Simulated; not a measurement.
A geometry optimisation was started from the structure below. Ga(O)H, start shape: bent 150.

```xyz
3

Ga    -0.0543     0.0000    -0.2892
O      1.6460     0.0000     0.1664
H     -1.5917     0.0000     0.1228
```
Charge 0, spin multiplicity 1.

Does this structure survive relaxation with frozen-core CCSD(T)/def2-TZVP, restricted, and what comes out?

After 5 energy evaluations the energy has fallen by 40.56 kJ/mol and the intended bonds are there, in a shape that is linear. The end point (C∞v): minimum.

Final geometry:
Bonds (Å): Ga1–O2 1.652, Ga1–H3 1.527; angles (°): O2–Ga1–H3 180.0.

The T1 diagnostic is 0.028, a warning sign for a single-reference method. Bonds are judged by distance (1.2 times the sum of covalent radii, 1.32 for bridging hydrogen, 1.5 where pieces are held stiffly; atoms across a flat four-ring of two O, N, S or halogen bridges, and doubly bridged s-block atoms, are not joined).
